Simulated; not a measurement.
Isolated molecules relaxed with PBE0-D4/def2-TZVP; ΔE leaves out vibrations. CCSD(T)/CBS adds triple-zeta CCSD(T) − MP2 to the extrapolated MP2 energy (def2 sets, frozen cores). This one scheme is used for every species. DFT in def2-TZVPP. For As outer-core shells are correlated without core-valence functions, which leaves a few kJ/mol of doubt a bond. Scalar relativity is left out up to krypton. Each species was taken in one conformer, which may not be the lowest.

`O=C([SiH3])BO` + `OCN[AsH2]` → `OBNCO` + `O=C([SiH3])[AsH2]`  (redistribution)

`O=C([SiH3])BO`:

```xyz
10

O    -0.400    1.568   -0.539
C    -0.112    0.443   -0.157
Si   -0.140    0.006    1.721
B     0.281   -0.611   -1.334
O     0.232   -0.094   -2.564
H    -0.532    1.187    2.525
H     1.218   -0.471    2.099
H    -1.100   -1.114    1.914
H     0.591   -1.753   -1.170
H    -0.038    0.839   -2.496
```

`OCN[AsH2]`:

```xyz
10

O    -0.637   -0.342    1.940
C    -0.491   -0.373    0.549
N     0.757    0.234    0.153
As    1.060    0.579   -1.640
H    -0.517    0.573    2.216
H    -0.571   -1.432    0.272
H    -1.295    0.174    0.037
H     1.543   -0.266    0.551
H    -0.167    1.469   -1.810
H     0.317   -0.615   -2.267
```

`OBNCO`:

Z-matrix (Å, degrees):
```
C
O 1 1.406
N 1 1.433 2 113.3
H 1 1.093 2 104.9 3 -121.1
H 1 1.095 2 111.7 3 121.5
H 2 0.962 1 107.8 3 -60.5
B 3 1.407 1 124.8 2 110.1
H 3 1.010 1 113.5 2 -66.1
O 7 1.366 3 124.1 1 -178.3
H 7 1.198 3 118.8 1 1.7
H 9 0.960 7 114.8 3 -0.3
```

`O=C([SiH3])[AsH2]`:

```xyz
9

O     0.147    1.060   -1.736
C     0.212    0.330   -0.787
Si   -1.352   -0.327    0.138
As    2.018   -0.311   -0.125
H    -1.096   -1.740    0.518
H    -1.500    0.491    1.368
H    -2.549   -0.208   -0.728
H     2.548    1.103    0.024
H     1.571   -0.398    1.328
```

| species | r2SCAN-D4 energy (Eh) |
| --- | --- |
| `O=C([SiH3])BO` | -505.87275 |
| `OCN[AsH2]` | -2407.51987 |
| `OBNCO` | -271.82069 |
| `O=C([SiH3])[AsH2]` | -2641.62744 |

Task: Work out ΔE.

Result: ΔE = (-271.82069) + (-2641.62744) − (-505.87275) − (-2407.51987) = -0.05551 Eh = -145.7 kJ/mol. CCSD(T)/CBS gives -132.7 kJ/mol.

Largest T1 diagnostic among the species: 0.016.

Wall-clock times of runs on species here (9 to 11 atoms): PBE0-D4/def2-TZVPP single point (4 runs), 1.9 to 3.3 s each on 2 to 4 threads; r2SCAN-D4/def2-TZVPP single point (4 runs), 3 to 4.6 s each on 2 to 4 threads; PBE0-D4/def2-TZVP relaxation (4 runs), 24 to 41 s each on 2 to 4 threads, plus one NVIDIA H100 GPU for one of the runs; CCSD(T)/def2-TZVPP single point (4 runs), 13 s to 2.1 min each on 2 to 4 threads, plus one NVIDIA H100 GPU for one of the runs. They ran on various AMD EPYC and Arm Neoverse processors. The hosts and some GPUs were shared, so the times are rough. The program was a development build.
